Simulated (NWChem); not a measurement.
|  | SMILES | formula | geometry optimised at |
|---|---|---|---|
| A | FC(Br)Br | CHBr2F | PBE0/def2-SVP |
| B | C[Si](Cl)(Cl)Cl | CH3Cl3Si | PBE0/def2-SVP |
| C | [Si](=O)=O | SiO2 | PBE0/def2-SVP |
| D | N(=C)C | C2H5N | PBE0/def2-SVP |

Task: Rank by dipole moment, lowest first, as NWChem gives it at Hartree-Fock/def2-TZVPD.

Result: C (0.00 D), A (1.29 D), D (1.71 D), B (2.07 D)
